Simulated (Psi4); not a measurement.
A dimer, CH3Cl ··· C3H6 (SMILES CCl and C1CC1), singlet; the first 5 atoms form monomer A.

```
14

C     -0.1538    -0.0030    -0.0016
Cl     1.6402     0.0320     0.0172
H     -0.4754    -0.5723    -0.8684
H     -0.4960    -0.4759     0.9139
H     -0.5149     1.0192    -0.0611
C      0.5657    -1.1444    -3.4888
C      1.3031    -2.3087    -4.0895
C      0.6762    -2.4370    -2.7290
H      1.1452    -0.2995    -3.1422
H     -0.3963    -0.8811    -3.9072
H      2.3815    -2.2516    -4.1492
H      0.8400    -2.8332    -4.9143
H     -0.2110    -3.0482    -2.6334
H      1.3305    -2.4666    -1.8683
```

Q: What interaction energy does SAPT0/jun-cc-pVDZ, frozen core run with Psi4 1.11 give, and which attractive term is the largest?

A: Total -1.47 kcal/mol: electrostatics -1.67, exchange 2.48, induction -0.35, dispersion -1.93. The most attractive term is dispersion.
